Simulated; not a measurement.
All-electron atom: Ra4+ in [Hg] 6p4.

Method: non-relativistic Kohn-Sham, PBE, spin-polarised, spherical densities, point nucleus; open shells are filled with parallel spins first (spin-orbit coupling, left out, can overturn this in heavy ions); relativity is left out, which matters for an element this heavy; computed with a radial shooting solver on a logarithmic mesh with Libxc functionals.

Energy parts (eV):
part                       energy
total                  -628443.16
kinetic                 628312.20
electron-nucleus      -1488850.70
Hartree                 243092.42
exchange-correlation    -10997.08

Orbitals (lengths in bohr, moments of r in powers of bohr; r(90%) holds 90 % of the orbital's charge):
orbital	occ.	eigenvalue (eV)	r(90%)
1s up	1	-91598.52	0.0305
1s down	1	-91598.45	0.0305
2s up	1	-15747.55	0.110
2s down	1	-15747.53	0.110
2p up	3	-15210.36	0.0980
2p down	3	-15210.30	0.0980
3s up	1	-3919.056	0.262
3s down	1	-3919.018	0.262
3p up	3	-3659.168	0.254
3p down	3	-3659.120	0.254
3d up	5	-3173.840	0.229
3d down	5	-3173.794	0.229
4s up	1	-976.8783	0.553
4s down	1	-976.8065	0.553
4p up	3	-859.1997	0.560
4p down	3	-859.1221	0.560
4d up	5	-640.5811	0.572
4d down	5	-640.4994	0.572
4f up	7	-340.0174	0.592
4f down	7	-339.9330	0.592
5s up	1	-230.2062	1.16
5s down	1	-230.0128	1.16
5p up	3	-186.7364	1.23
5p down	3	-186.5335	1.23
5d up	5	-112.2576	1.43
5d down	5	-111.9559	1.43
5f up	0	-34.7212	2.45
5f down	0	-33.6679	2.42
6s up	1	-62.0341	2.54
6s down	1	-60.3644	2.54
6p up	3	-49.7416	2.81
6p down	1	-48.0211	2.83
7s up	0	-25.4576	4.96
7s down	0	-24.7919	5.01

The highest occupied level is 6p down at -48.021 eV. The electron density at the nucleus is 4.911e+05 e/bohr^3. The density falls to 0.001 e/bohr^3 at r = 3.64 bohr. Summed over all electrons, <r^2> = 48.33 bohr^2, which gives a Langevin (diamagnetic) susceptibility term of -38.3 x 10^-6 cm^3/mol. For comparison, the ionisation energy in NIST's Atomic Spectra Database is 53 eV (theoretical). In exact Kohn-Sham theory the highest level is minus the ionisation energy, but local and semilocal functionals leave it too shallow, through self-interaction and a potential that decays too fast; potentials with the right tail come closer. Spin moment in Bohr magnetons: 2.

The calculation behind this took 0.36 s (wall time) on one thread (processor not recorded).
